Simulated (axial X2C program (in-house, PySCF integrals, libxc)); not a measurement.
## Worked dissociation energy of LvC⁺: CCSD(T), two-component

Calculated with an in-house all-electron X2C program for linear molecules (integrals from PySCF). Two-component (2c) means X2C with spin–orbit coupling and atomic mean-field two-electron Coulomb and Gaunt terms. Basis: Lv dyall-cv3z [14s16p11d8f1g], C dyall-v3z [7s6p2d1f] (cores contracted in-house); Gaussian nuclei, density fitting, unrestricted open shells. Masses: Lv 293 u (mass number), C 12.000 u.

Molecular state: Ω = 1/2 (⟨Sz⟩ = 0.75, ⟨Lz⟩ = -0.25 at HF).

Correlated methods: 9 electrons correlated (number of frozen shells: Lv 6 s, 5 p, 4 d, 2 f; C 1 s), 225 virtual spin orbitals or spinors in MP2, 90 natural virtuals in coupled cluster.

```
E(Lv+) (2M_J = 3) : -52107.391065 hartree
E(C) (2M_J = 2)   : -37.797805 hartree
E(LvC⁺) at Re     : -52145.197716 hartree
ωe                : 406.1 cm⁻¹
ωexe              : 10.3 cm⁻¹
```

Problem. Work out De and D0.

Solution. De = -52107.391065 + (-37.797805) − (-52145.197716) = 0.00885 hartree = 0.241 eV. The zero-point energy is ωe/2 − ωexe/4 = 200 cm⁻¹ = 0.025 eV, so D0 = 0.216 eV.

Dissociation energies refer to the lowest single-determinant-based atoms at the same level and basis. Coupled cluster ran in a truncated set of natural virtual spinors; the MP2 energy of the rest was added. (T) has no such correction and the atoms are truncated less, which lowers De at CCSD(T) by a hundredth of an eV or more. A 2c atom that is not at its ground J level misses part of its spin–orbit lowering, and De is too large by that part (0.04 eV or less for light atoms). This holds for CCSD(T). The state is one determinant with fixed occupations, lowest in a PBE0 search at one distance only: followed along the bond, the spin-free determinant M_S = 1/2, Λ = 0 reaches 0.48 eV lower at PBE0, so the state shown is not the lowest. With several unpaired electrons one determinant need not be a pure state. The determinant is spin-polarised beyond a pure state at some levels (its spin-free form has ⟨S²⟩ too high), which makes Re and μ there less reliable. The T1 diagnostic is large, a sign of multireference character. With the outer-core shells frozen, correlated bond lengths of heavy atoms tend to come out a few hundredths of an ångström too long. The lowest spin-free determinant has another configuration (M_S = 1/2, Λ = 1), so the order of states is uncertain and this need not be the ground state.

The bond is weak, and without diffuse functions and with truncated virtuals even CCSD(T) can be tens of per cent off in De.

Each atomic determinant is the lowest at this level and need not be a pure J level. Totals compare only within one Hamiltonian and basis.

Time and hardware: the run behind this (2 atoms in its input) needed 71 s (wall time) on one thread of Arm Neoverse N1. The host was shared with other jobs.
